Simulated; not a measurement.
Cartesian coordinates in Å:
```
C -0.2120 1.8348 -1.2227
Si -0.0935 -0.0239 -1.0572
Si -0.8456 -1.0717 0.8746
C 0.9746 -0.9956 1.4123
S 1.7751 -0.7346 -0.2257
H -1.2127 2.1230 -1.5572
H -0.0076 2.3292 -0.2713
H 0.5098 2.1960 -1.9597
H -0.3784 -0.6416 -2.3819
H -1.2496 -2.4833 0.6332
H -1.8240 -0.4590 1.8202
H 1.3605 -1.9126 1.8594
H 1.2034 -0.1606 2.0760
```

Total charge 0; spin multiplicity 1.

Question: List the r2SCAN/def2-TZVPP orbital energies in eV. (Estimate.)

Answer: Computed: Occupied: -2408.82, -1791.19, -1790.92, -273.74, -272.85, -213.22, -157.31, -157.20, -157.10, -141.60, -141.39, -96.51, -96.44, -96.42, -96.25, -96.24, -96.23, -20.20, -18.37, -16.17, -13.85, -11.90, -11.17, -10.53, -10.48, -10.12, -8.97, -8.76, -8.36, -7.25, -6.62, -5.82. Lowest empty: -0.98, -0.58, -0.33, 0.84, 1.16, 1.41, 1.71, 2.25.
